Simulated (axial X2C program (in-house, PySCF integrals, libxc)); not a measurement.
**Worked dissociation energy of AtSe⁺: CCSD, without spin–orbit coupling**

Calculated with an in-house all-electron X2C program for linear molecules (integrals from PySCF). Spin-free means the one-electron spin-free X2C Hamiltonian. Basis: At dyall-cv3z [12s14p10d5f1g], Se dyall-cv3z [8s9p6d4f1g] (cores contracted in-house); Gaussian nuclei, density fitting, unrestricted open shells. Masses: At 209.987 u, Se 79.917 u.

Molecular state: M_S = 1, Λ = 0 (beyond evenly filled blocks: π+α, π-α).

Correlated methods: 12 electrons correlated (number of frozen shells: At 5 s, 4 p, 3 d, 1 f; Se 3 s, 2 p, 1 d), 248 virtual spin orbitals or spinors in MP2, 89 natural virtuals in coupled cluster.

```
E(At) (2M_S = 1, M_L = 0)  : -22867.592391 hartree
E(Se+) (2M_S = 3, M_L = 0) : -2427.926199 hartree
E(AtSe⁺) at Re             : -25295.615984 hartree
ωe                         : 279.2 cm⁻¹
ωexe                       : 0.657 cm⁻¹
```

Question: Work out De and D0.

Answer: De = -22867.592391 + (-2427.926199) − (-25295.615984) = 0.09739 hartree = 2.650 eV. The zero-point energy is ωe/2 − ωexe/4 = 139 cm⁻¹ = 0.017 eV, so D0 = 2.633 eV.

Occupations by symmetry block were frozen at the best pattern of an incomplete PBE0 search. De is counted from the lowest determinant-based energies of the atoms at the same level, without counterpoise correction. CCSD ran in a truncated set of natural virtual spinors with an MP2 remainder; without triples it tends to underbind. Other states lie close and PBE0, whose exact exchange favours high spin, may order them wrongly; the determinant shown need not be the ground state. The nearest other spin-free determinant of the search, M_S = 0, Λ = 2, lies 0.68 eV up at the distance of the search. The determinant is spin-polarised beyond a pure state at some levels (its spin-free form has ⟨S²⟩ too high), which makes Re and μ there less reliable. The T1 diagnostic is large, a sign of multireference character. With the outer-core shells frozen, correlated bond lengths of heavy atoms tend to come out a few hundredths of an ångström too long. Spin-free De lacks the spin–orbit lowering of the heavy p-block atom, a tenth of an eV or more for 4p and 5p, up to an eV for 6p and one to two eV for 7p atoms, less what an open-shell molecule gains itself.

Each atomic determinant is the lowest at this level and need not be a pure term. Totals compare only within one Hamiltonian and basis.

The calculation behind this (2 atoms in its input) needed 41 s on one thread of Arm Neoverse V1. The host was shared, so the time is rough.
